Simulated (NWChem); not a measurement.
|  | SMILES | formula | geometry optimised at |
|---|---|---|---|
| A | [Si]=S | SiS, singlet | PBE0/def2-SVP |
| B | CC(F)(Cl)Cl | C2H3Cl2F | PBE0/def2-SVP |
| C | FC(Cl)(F)F | CClF3 | PBE0/def2-SVP |
| D | FC(F)(F)C(F)(F)F | C2F6 | PBE0/def2-SVP |

Problem. Rank by dipole moment, lowest first, as NWChem gives it at LDA (Slater exchange, VWN5)/def2-TZVPD. Flexible species stand in one conformer each, which need not be the lowest.

Solution. D (0.00 D), C (0.27 D), A (1.58 D), B (1.99 D)
